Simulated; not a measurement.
Calculated with an electronic-structure code (gas phase, PBE0-D4/def2-TZVP geometries, no zero-point term in ΔE). CBS: MP2 limit from def2 TZ/QZ plus the TZ coupled-cluster correction, frozen cores. Functionals use def2-TZVPP. For Br outer-core shells are correlated without core-valence functions, which leaves a few kJ/mol of doubt a bond. Scalar relativity is left out up to krypton. One conformer a species, not always the lowest. Close contacts that the SMILES don't draw, and that count in the energies: Br···B 2.28 Å in `BC(F)Br`.

Consider the ligand exchange at a B–C bond: `BC(F)Br` + `CN[SiH2]N` → `BN[SiH2]NC` + `FCBr`.

```json
{"level": "ωB97M-V", "ΔE (kcal/mol)": "-27.9"}
{"level": "HF/CBS(def2)", "ΔE (kcal/mol)": "-33.9"}
```

Problem. What does CCSD(T)/CBS give? (An estimate is asked.)

Solution. The program gave: -27.9 kcal/mol. The listed levels differ from it by 0.0, -6.0 kcal/mol.

Largest T1 diagnostic among the species: 0.012.

In def2-TZVPP, CCSD(T) changes the Hartree–Fock value by +5.2 kcal/mol (the triples alone add +1.0 kcal/mol) and MP2 changes it by +5.5 kcal/mol. From PBE to PBE0 (25 % exact exchange), in def2-TZVPP and without D4, ΔE moves by −1.5 kcal/mol.

CCSD(T)/CBS has its own doubt, a few kJ/mol and more with outer-core shells, so smaller differences from it don't rank the levels.

Wall times of runs on species here (5 to 14 atoms): PBE0-D4/def2-TZVPP single point (4 runs), 0.85 to 3.5 s each; PBE0-D4/def2-TZVP vibrational analysis (3 runs), 14 s to 2 min each. They ran on 2 to 4 threads of various AMD EPYC and Arm Neoverse processors (where recorded). Some hosts were shared, so the times are rough. The program was a development build.
